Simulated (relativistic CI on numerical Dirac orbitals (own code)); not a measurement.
Line list: Forbidden lines, Lv⁶⁵⁺

Calculated at this level of theory: Dirac-Coulomb-Breit CI, KLI orbitals optimised for each configuration, model QED (radiative potential, 1s self-energy scaled to tabulated hydrogen-like ionisation energies up to Z = 110 and extrapolated), unscaled Slater integrals (own radial code, finite nucleus).

Configurations in the expansion (outside the closed core [Ar] 3d10 4p6 4d10): 4s2.4f5, 4s2.4f4.5s, 4s2.4f3.5s2, 4s2.4f4.5p, 4s2.4f3.5s.5p, 4s.4f6, 4s2.4f3.5p2, 4s2.4f4.6s. Levels of other configurations are missing.

| λ vac (nm) | Lower | Upper | Type | A (s⁻¹) | E lower (cm⁻¹) | E upper (cm⁻¹) |
| --- | --- | --- | --- | --- | --- | --- |
| 14.420 | 4s2.4f5 4G°_5/2 [1] | 4s2.4f5 2F°_7/2 [15] | M1 | 3.82e+04 | 0 | 693461 |
| 18.505 | 4s2.4f5 4G°_5/2 [1] | 4s2.4f5 2D°_5/2 [12] | M1 | 1.15e+05 | 0 | 540407 |
| 22.216 | 4s2.4f5 6H°_5/2 [3] | 4s2.4f5 4F°_5/2 [25] | M1 | 1.36e+06 | 389004 | 839125 |
| 22.685 | 4s2.4f5 4F°_3/2 [4] | 4s2.4f5 4F°_5/2 [25] | M1 | 4.59e+05 | 398312 | 839125 |
| 23.107 | 4s2.4f5 4G°_7/2 [2] | 4s2.4f5 6F°_7/2 [19] | M1 | 6.68e+05 | 372941 | 805717 |
| 23.518 | 4s2.4f5 4G°_7/2 [2] | 4s2.4f5 6F°_5/2 [17] | M1 | 1.09e+06 | 372941 | 798147 |
| 23.565 | 4s2.4f5 6H°_5/2 [3] | 4s2.4f5 4F°_3/2 [20] | M1 | 1.95e+05 | 389004 | 813362 |
| 23.980 | 4s2.4f5 4F°_3/2 [4] | 4s2.4f5 6F°_1/2 [22] | M1 | 1.98e+06 | 398312 | 815331 |
| 23.997 | 4s2.4f5 6H°_5/2 [3] | 4s2.4f5 6F°_7/2 [19] | M1 | 1.74e+06 | 389004 | 805717 |
| 24.093 | 4s2.4f5 4F°_3/2 [4] | 4s2.4f5 4F°_3/2 [20] | M1 | 7.39e+05 | 398312 | 813362 |
| 24.441 | 4s2.4f5 6H°_5/2 [3] | 4s2.4f5 6F°_5/2 [17] | M1 | 1.21e+06 | 389004 | 798147 |
| 24.563 | 4s2.4f5 4G°_7/2 [2] | 4s2.4f5 6H°_9/2 [16] | M1 | 2.94e+06 | 372941 | 780050 |
| 25.010 | 4s2.4f5 4F°_3/2 [4] | 4s2.4f5 6F°_5/2 [17] | M1 | 9.96e+05 | 398312 | 798147 |
| 25.092 | 4s2.4f5 2L°_15/2 [5] | 4s2.4f5 4M°_17/2 [23] | M1 | 1.09e+06 | 421174 | 819701 |
| 25.106 | 4s2.4f5 4G°_5/2 [1] | 4s2.4f5 4F°_3/2 [4] | M1 | 9.39e+05 | 0 | 398312 |
| 25.482 | 4s2.4f5 4D°_1/2 [6] | 4s2.4f5 6F°_1/2 [22] | M1 | 3.51e+05 | 422905 | 815331 |
| 25.611 | 4s2.4f5 4D°_1/2 [6] | 4s2.4f5 4F°_3/2 [20] | M1 | 1.27e+06 | 422905 | 813362 |
| 25.707 | 4s2.4f5 4G°_5/2 [1] | 4s2.4f5 6H°_5/2 [3] | M1 | 1.55e+06 | 0 | 389004 |
| 26.227 | 4s2.4f5 2L°_15/2 [5] | 4s2.4f5 4M°_15/2 [18] | M1 | 1.41e+06 | 421174 | 802466 |
| 26.811 | 4s2.4f5 2H°_9/2 [7] | 4s2.4f5 6H°_11/2 [21] | M1 | 9.65e+05 | 441354 | 814338 |
| 26.814 | 4s2.4f5 4G°_5/2 [1] | 4s2.4f5 4G°_7/2 [2] | M1 | 1.81e+06 | 0 | 372941 |
| 27.205 | 4s2.4f5 2I°_11/2 [8] | 4s2.4f5 4L°_13/2 [24] | M1 | 5.08e+05 | 454717 | 822299 |
| 27.768 | 4s2.4f5 2K°_13/2 [9] | 4s2.4f5 4L°_13/2 [24] | M1 | 9.12e+05 | 462170 | 822299 |
| 27.807 | 4s2.4f5 2I°_11/2 [8] | 4s2.4f5 6H°_11/2 [21] | M1 | 5.96e+05 | 454717 | 814338 |
| 28.779 | 4s2.4f5 2G°_7/2 [10] | 4s2.4f5 4F°_5/2 [25] | M1 | 2.08e+05 | 491652 | 839125 |
| 29.386 | 4s2.4f5 2K°_13/2 [9] | 4s2.4f5 4M°_15/2 [18] | M1 | 1.79e+05 | 462170 | 802466 |
| 29.525 | 4s2.4f5 2H°_9/2 [7] | 4s2.4f5 6H°_9/2 [16] | M1 | 2.28e+05 | 441354 | 780050 |
| 31.841 | 4s2.4f5 2G°_7/2 [10] | 4s2.4f5 6F°_7/2 [19] | M1 | 2.02e+05 | 491652 | 805717 |
| 33.476 | 4s2.4f5 2D°_5/2 [12] | 4s2.4f5 4F°_5/2 [25] | M1 | 9.91e+04 | 540407 | 839125 |
| 34.077 | 4s2.4f5 2H°_9/2 [11] | 4s2.4f5 6H°_11/2 [21] | M1 | 6.48e+04 | 520885 | 814338 |

Terms are leading LS components. Brackets give the number of a level in order of energy, since labels repeat. The list gives strong lines, with weight on those to low levels, among the lowest 200 of 2907 levels, so that lines to higher ones, which can be the strongest, are missing. Levels whose partners in the same complex of configurations lie outside the list can be far off, and so can their lines. Rates are taken at the computed energies, electric ones in the length gauge.

At this charge energies of transitions that change n are usually good to better than 1 %, and those within a shell (Δn = 0) to a few per cent.

LS names give the leading component of a level, which can be under half, so a name can repeat, a term be missing and a line seem to break the LS rules.

The run behind this took 1.8 s of wall time on one thread (processor not recorded).
